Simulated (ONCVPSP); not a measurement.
# neptunium (Np): one change to an ONCV potential, before and after

Np, optimised norm-conserving Vanderbilt (ONCV), made with ONCVPSP 4.0.1 (PBE, scalar-relativistic). Core [Xe] 4f14, reference 5d10 5f4 6s2 6p6 6d1 7s1 (charge +1). Waves: 6s+7s: rc 2.05 bohr, ncon 3, nbas 6, qcut 5.8 1/bohr, 2 projectors; 6p: rc 1.70 bohr, ncon 3, nbas 8, qcut 5.8 1/bohr, 1 projector; 5d+6d: rc 1.45 bohr, ncon 4, nbas 9, qcut 12.8 1/bohr, 2 projectors; 5f: rc 1.20 bohr, ncon 4, nbas 8, qcut 8.4 1/bohr, local. Local part: the f channel. Core correction: Teter function, parameters optimised by the program.

Change: all radii but the core radius scaled by about 1.05 (s 2.14, p 1.78, d 1.52, f 1.26 bohr).

Cutoffs: the cutoffs (Ha) at which the residual kinetic energy of the hardest occupied pseudo-wave falls to 1 and 0.1 mHa per electron; they do not see the model core or the augmentation charge, which bear on the density cutoff. Errors are all-electron minus pseudo energies relative to the spin-unpolarised reference configuration.

Question: Predict the effect on cutoff, ghosts and configuration errors.

Answer: The potential gets softer (172 Ha and 197 Ha → 154 Ha and 178 Ha); both files keep a bound ghost (p); the lowest positive-energy flag moves from s at 11.0 eV to s at 1.8 eV; the errors of the 3 common tests hardly move. A larger radius leaves more room for a smooth pseudo-wave, so fewer plane waves are needed.

| quantity | base | changed |
| --- | --- | --- |
| cutoff, loose | 172 Ha | 154 Ha |
| cutoff, tight | 197 Ha | 178 Ha |
| loose cutoff by channel | s 12 Ha, p 14 Ha, d 49 Ha, f 172 Ha | s 12 Ha, p 14 Ha, d 49 Ha, f 154 Ha |
| bound ghosts | p | p |
| GHOST(+) flags under 300 eV | s at 11.0 eV | s at 1.8 eV |
| tests with a reliable result | 3 of 4 | 3 of 4 |
| error for 5d10 5f4 6s2 6p6 6d1 7s2, meV [ΔE -6.82 eV] | +3.8 | +3.8 |
| error for 5d10 5f4 6s2 6p6 6d1 7s0, meV [ΔE 12.25 eV] | -6.5 | -6.6 |
| error for 5d10 5f4 6s2 6p6 6d0 7s0, meV [ΔE 30.60 eV] | -13 | -14 |
| rms error of d²Exc/dni dnj with the model core, mHa | 0.68 | 0.77 |

 A true bound ghost makes a file unfit for plane-wave use even where its test errors are small: the radial tests pick states by their node count and pass the ghost by.

Timing: of two timed runs behind this, the shorter took 8.6 s of wall time and the longer 8.7 s, on one thread (processor not recorded).
